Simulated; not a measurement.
Results of a calculation; reference values are marked as such.
Es, configuration [Rn] 5f11 7s1 7d1 (not the ground configuration). Level of theory: scalar-relativistic Kohn-Sham, PBE, spin-polarised, spherical densities, finite nucleus; open shells are filled with parallel spins first (spin-orbit coupling, left out, can overturn this in heavy ions); Fermi nuclear charge, rms radius 5.85 fm (estimated from 0.836 A^(1/3) + 0.57 fm) (a radial shooting solver on a logarithmic mesh with Libxc functionals).

X-ray form factor f0, the Fourier transform of the density (f0(0) = 99):

| sin(theta)/lambda (1/angstrom) | f0 (electrons) |
|---|---|
| 0.05 | 96.758 |
| 0.1 | 93.631 |
| 0.15 | 89.317 |
| 0.2 | 84.527 |
| 0.25 | 79.659 |
| 0.3 | 74.961 |
| 0.4 | 66.586 |
| 0.5 | 59.707 |
| 0.6 | 54.055 |
| 0.8 | 45.261 |
| 1 | 38.715 |
| 1.25 | 32.470 |
| 1.5 | 27.445 |
| 2 | 19.889 |

The calculation behind this took 0.4 s (wall time) on one thread (processor not recorded).
